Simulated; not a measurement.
A set of 12 reactions (group exchange), with CCSD(T)/CBS values in kJ/mol:

| reaction | ΔE |
| --- | --- |
| `[Br][Sn][Br]` + `CCCCC` → `C[CH2][Sn][Br]` + `CCCBr` | 185.2 |
| `[F][Y]([F])[Cl]` + `CC(F)I` → `[CH3][Y]([F])[Cl]` + `FC(F)I` | 293.1 |
| `[CH3][AlH][O][SiH2][SiH3]` + `C=C[SiH3]` → `C=C([SiH3])[SiH2][SiH3]` + `[CH3][AlH][OH]` | 95.9 |
| `N[BH][SnH]([F])[Cl]` + `NCCN` → `[NH2][SnH]([F])[Cl]` + `NBCCN` | -56.4 |
| `CSCF` + `CC(O)S` → `CCC(O)S` + `FCS` | -9.6 |
| `CBO[SiH](N)F` + BH₃ → `B[SiH](N)F` + `CBO` | 133.2 |
| `FBOC(F)(F)F` + `CF` → `FBCF` + `OC(F)(F)F` | 132.3 |
| `[AlH2][CH2][SiH2][SeH]` + `FBF` → `FB(F)[SeH]` + `[AlH2][CH2][SiH3]` | 54.6 |
| `[AlH2][BH]CCl` + `C=N` → `N=CCCl` + `[BH2][AlH2]` | 27.5 |
| `C[SiH2]N[SiH2]O` + SiH₄ → `O[SiH2]N[SiH2][SiH3]` + CH₄ | 0.4 |
| `NB[SeH]` + `COCO` → `COC(O)[SeH]` + `BN` | 112.5 |
| `O[Si@H](Cl)C[Si@H](O)Cl` + `C[SiH2]O` → `C[Si@@H](O)[Si@H](O)Cl` + `C[SiH](O)Cl` | 37.2 |

Computed with an electronic-structure code on PBE0-D4/def2-TZVP structures; ΔE is electronic, products minus reactants. CBS: MP2 limit from def2 TZ/QZ plus the TZ coupled-cluster correction, frozen cores. This one scheme is used for every species. Functionals use def2-TZVPP. B3LYP here is the variant with VWN-RPA as its local correlation; programs differ in this. def2 core potentials past Kr. For Br, I, Se, Sn, Y outer-core shells are correlated without core-valence functions, which leaves a few kJ/mol of doubt a bond. Scalar relativity is left out up to krypton. Each species was taken in one conformer, which may not be the lowest. Close contacts that the SMILES don't draw, and that count in the energies: Se···Al 2.70 Å in `[AlH2][CH2][SiH2][SeH]`; Cl···B 2.18 Å in `[AlH2][BH]CCl`.

(1) Give the mean, mean absolute and largest difference (level minus CCSD(T)/CBS, kJ/mol) for: PBE-D4, r2SCAN-D4, PBE0-D4, B3LYP-D4, B2PLYP, PBE, HF/def2-TZVPP, SCS-MP2/def2-TZVPP, CCSD/def2-TZVPP, CCSD(T)/def2-TZVPP, MP2/def2-QZVPP, SCS-MP2/def2-QZVPP, MP2/CBS(def2), CCSD/CBS(def2). (Estimate.)

The largest T1 diagnostic in the set is 0.014, for `[F][Y]([F])[Cl]` (customary mark 0.02).

CCSD(T)/CBS is a level of theory with its own doubt, and the functionals carry their triple-zeta basis error, so these figures describe this set and don't rank the functionals.

## Answers

(1) The calculation gave: 
| level | mean | mean absolute | largest |
| --- | --- | --- | --- |
| PBE-D4 | -6.4 | 10.5 | -27.0 |
| r2SCAN-D4 | -1.4 | 3.9 | -12.3 |
| PBE0-D4 | -3.4 | 7.0 | -15.1 |
| B3LYP-D4 | -1.4 | 4.4 | -8.0 |
| B2PLYP | -0.4 | 3.4 | -11.4 |
| PBE | -6.8 | 11.1 | -29.8 |
| HF/def2-TZVPP | 3.1 | 13.7 | 28.8 |
| SCS-MP2/def2-TZVPP | 0.7 | 4.1 | 8.2 |
| CCSD/def2-TZVPP | -1.4 | 4.0 | -10.2 |
| CCSD(T)/def2-TZVPP | -1.9 | 2.8 | -10.9 |
| MP2/def2-QZVPP | 2.5 | 4.1 | 8.4 |
| SCS-MP2/def2-QZVPP | 2.0 | 3.8 | 8.7 |
| MP2/CBS(def2) | 3.1 | 4.4 | 11.4 |
| CCSD/CBS(def2) | 0.5 | 2.1 | 4.9 |

Wall times of runs on species here (3 to 17 atoms): PBE-D4/def2-TZVPP single point (48 runs), 0.3 to 6.5 s each on 2 to 4 threads, plus one NVIDIA H100 GPU for 7 of the runs; B3LYP-D4/def2-TZVPP single point (48 runs), 0.4 to 9.5 s each on 2 to 4 threads, plus one NVIDIA H100 GPU for 7 of the runs; r2SCAN-D4/def2-TZVPP single point (48 runs), 0.6 to 11 s each on 2 to 4 threads, plus one NVIDIA H100 GPU for 7 of the runs; CCSD(T)/def2-QZVPP single point (10 runs), 4.6 s to 3.7 min each on 2 threads, plus one NVIDIA H100 GPU for 2 of the runs; PBE0-D4/def2-TZVP relaxation (48 runs), 0.85 s to 3.3 min each on 2 to 4 threads, plus one NVIDIA H100 GPU for 7 of the runs; PBE0-D4/def2-TZVP vibrational analysis (36 runs), 1.7 s to 3.2 min each on 2 to 4 threads. They ran on various AMD EPYC, Arm Neoverse and Intel Xeon processors (where recorded). Some hosts and some GPUs were shared with other jobs. The program was a development build.
